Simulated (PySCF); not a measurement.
**Substituent chemical shifts**

Parent skeleton `[SiH3:1][GeH2:2][GeH3:3]`; one hydrogen on atom 2 is replaced by X. Hydrogens on one atom are averaged.

PySCF 2.14.0 with density-fitted response routines calculation with shieldings: GIAO PBE0/pcSseg-1 and coordinates at the PBE0-D3(BJ)/def2-SVP level; fast rotation and ring inversion assumed for equivalent nuclei, no solvent model, relativity neglected, one conformer.

δ = σ(ref) − σ, references computed at the same level: $^{29}$Si and $^{1}$H vs TMS; $^{73}$Ge against GeMe4.

Parent (X = H): Si1 -98.2, Ge2 -357.5, Ge3 -321.9, H(Si1) 3.74, H(Ge2) 3.49, H(Ge3) 3.67 ppm. Effects are Δδ = δ(X) − δ(H), positive for deshielding.

Question: Give Δδ (ppm) for X = 4-pyridyl, Cl, CH=NMe, BH2, OGeH3, CN, cPent, B(OMe)2.

Answer: 
| X | SMILES | Si1 | Ge2 | Ge3 | H(Si1) | H(Ge2) | H(Ge3) |
| --- | --- | --- | --- | --- | --- | --- | --- |
| 4-pyridyl | [SiH3][Ge@H]([GeH3])[c]1ccncc1 | +1.0 | +124.0 | +5.4 | +0.05 | +0.84 | +0.04 |
| Cl | [SiH3][Ge@H]([Cl])[GeH3] | +7.5 | +314.8 | +17.9 | +0.14 | +2.11 | +0.19 |
| CH=NMe | C/N=[CH]\[Ge@H]([SiH3])[GeH3] | +1.5 | +41.9 | +7.0 | +0.04 | +0.29 | +0.08 |
| BH2 | [BH2][Ge@H]([SiH3])[GeH3] | +0.4 | +6.4 | +1.6 | +0.07 | +0.21 | +0.06 |
| OGeH3 | [SiH3][Ge@@H]([GeH3])[O][GeH3] | +1.9 | +353.8 | -9.8 | -0.01 | +2.38 | +0.07 |
| CN | N#[C][Ge@H]([SiH3])[GeH3] | +3.3 | +63.2 | +9.5 | +0.15 | +0.79 | +0.19 |
| cPent | [SiH3][Ge@H]([GeH3])[CH]1CCCC1 | -2.2 | +124.7 | -26.6 | -0.08 | +0.48 | -0.17 |
| B(OMe)2 | CO[B](OC)[Ge@@H]([SiH3])[GeH3] | +0.2 | -53.5 | +5.2 | -0.02 | -0.29 | -0.07 |

Question: Which position responds most, and to which substituents?

Answer: Ge2: from -53.5 ppm with B(OMe)2 to +353.8 ppm with OGeH3.

Time and hardware: 9 timed runs behind this (PBE0/pcSseg-1 NMR shielding; inputs of 11 to 24 atoms) took 16 s to 2.3 min of wall time each (median 46 s), on one thread of various Arm Neoverse processors (where recorded). Some hosts were shared, so the times are rough.
